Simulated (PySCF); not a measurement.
# C₆ coefficients of unlike pairs at PBE0

Calculated with PySCF 2.14 from the dipole response of each species, C₆(A,B) = (3/π) ∫ α_A(iu) α_B(iu) du, in atomic units, from isotropic polarisabilities. For ions this is the dispersion term alone; charge-induced terms of lower order in 1/R come first.

```
species  configuration                                                                                basis      relativity  α (bohr³)  C₆ (like pair)
     Mg  [Ne] 3s2 (1S)                                                              aug-cc-pCVTZ (8s7p5d3f)            none      75.22           677.8
    B³⁺       1s2 (1S)                                                         aug-cc-pCVQZ-DK (9s8p6d4f2g)   spin-free X2C    0.02017        0.002686
    Rb⁺      [Kr] (1S)  aug-cc-pwCVTZ-X2C with one added diffuse shell each of s, p, d, f type (11s10p8d4f)   spin-free X2C      9.278           55.22
     Rn      [Rn] (1S)                                            aug-cc-pVQZ-PP with ECP60MDF (7s7p5d3f2g)  core potential      34.32           418.8
```

**Question.** Estimate C₆ for B³⁺ with Mg.

**Answer.** The integral gives 0.3874. The combination rule 2 C_A C_B / (C_A α_B/α_A + C_B α_A/α_B) gives 0.3570 and the geometric mean 1.349.

No spin-orbit coupling is included.

The other pairs:

```json
{"pair": "Rn, B³⁺", "C₆": "0.5354"}
{"pair": "Rb⁺, B³⁺", "C₆": "0.2256"}
{"pair": "Rn, Rb⁺", "C₆": "147.6"}
{"pair": "Rn, Mg", "C₆": "461.6"}
{"pair": "Rb⁺, Mg", "C₆": "143.0"}
```
